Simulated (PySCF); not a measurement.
H4BCl2N (SMILES ClBCl.N), singlet, geometry from GFN2-xTB. Base run: HF/6-31G* (PySCF).

Here is a job for PySCF.
```python
from pyscf import gto, scf, solvent

mol = gto.M(
    atom='''
B     0.544151    0.220376   -0.150240
H     1.538807    0.849214   -0.233331
Cl    0.360351   -0.625829    1.458642
Cl   -0.943364    1.158154   -0.646450
N     0.570095   -1.021694   -1.218914
H    -0.310098   -1.524996   -1.100326
H     1.344153   -1.652591   -1.015969
H     0.626937   -0.671165   -2.174048
''',
    basis='6-31g*',
    charge=0,
    spin=0,
    verbose=4,
)

mf = scf.RHF(mol)
mf.kernel()
```

Variants of this job, named by their change:

```json
[
 {"change": "base", "ΔE vs base (kcal/mol)": "0.000", "dipole (D)": "6.78", "HOMO-LUMO gap (eV)": "15.42"},
 {"change": "model = ddCOSMO; solvent = n-hexane", "ΔE vs base (kcal/mol)": "-6.03", "dipole (D)": "7.26", "HOMO-LUMO gap (eV)": "16.11"},
 {"change": "model = IEF-PCM; solvent = dimethylsulfoxide", "ΔE vs base (kcal/mol)": "-17.28", "dipole (D)": "8.07", "HOMO-LUMO gap (eV)": "17.12"},
 {"change": "model = IEF-PCM; solvent = acetonitrile", "ΔE vs base (kcal/mol)": "-17.10", "dipole (D)": "8.05", "HOMO-LUMO gap (eV)": "17.10"},
 {"change": "model = C-PCM; solvent = n-hexane", "ΔE vs base (kcal/mol)": "?", "dipole (D)": "?", "HOMO-LUMO gap (eV)": "?"},
 {"change": "model = COSMO; solvent = n-hexane", "ΔE vs base (kcal/mol)": "-6.02", "dipole (D)": "7.22", "HOMO-LUMO gap (eV)": "16.07"},
 {"change": "model = IEF-PCM; solvent = n-hexane", "ΔE vs base (kcal/mol)": "-6.59", "dipole (D)": "7.25", "HOMO-LUMO gap (eV)": "16.12"},
 {"change": "model = IEF-PCM; solvent = n-hexane; vdw_scale = 1.0", "ΔE vs base (kcal/mol)": "?", "dipole (D)": "?", "HOMO-LUMO gap (eV)": "?"},
 {"change": "model = IEF-PCM; solvent = n-hexane; lebedev_order = 11", "ΔE vs base (kcal/mol)": "?", "dipole (D)": "?", "HOMO-LUMO gap (eV)": "?"},
 {"change": "model = IEF-PCM; solvent = n-hexane; r_probe = 0.5", "ΔE vs base (kcal/mol)": "-3.55", "dipole (D)": "7.07", "HOMO-LUMO gap (eV)": "15.84"},
 {"change": "model = IEF-PCM; solvent = n-hexane; vdw_scale = 1.1", "ΔE vs base (kcal/mol)": "-7.95", "dipole (D)": "7.32", "HOMO-LUMO gap (eV)": "16.22"},
 {"change": "model = IEF-PCM; solvent = n-hexane; lebedev_order = 41", "ΔE vs base (kcal/mol)": "-6.59", "dipole (D)": "7.25", "HOMO-LUMO gap (eV)": "16.12"}
]
```

Problem. Fill in the missing entries.

Solution. 
- model = C-PCM; solvent = n-hexane, ΔE vs base (kcal/mol): -7.73
- model = C-PCM; solvent = n-hexane, dipole (D): 7.35
- model = C-PCM; solvent = n-hexane, HOMO-LUMO gap (eV): 16.24
- model = IEF-PCM; solvent = n-hexane; vdw_scale = 1.0, ΔE vs base (kcal/mol): -9.59
- model = IEF-PCM; solvent = n-hexane; vdw_scale = 1.0, dipole (D): 7.39
- model = IEF-PCM; solvent = n-hexane; vdw_scale = 1.0, HOMO-LUMO gap (eV): 16.32
- model = IEF-PCM; solvent = n-hexane; lebedev_order = 11, ΔE vs base (kcal/mol): -6.36
- model = IEF-PCM; solvent = n-hexane; lebedev_order = 11, dipole (D): 7.24
- model = IEF-PCM; solvent = n-hexane; lebedev_order = 11, HOMO-LUMO gap (eV): 16.10

The base is the gas phase, so ΔE is the electrostatic part of solvation at a fixed geometry, without cavity and dispersion terms.
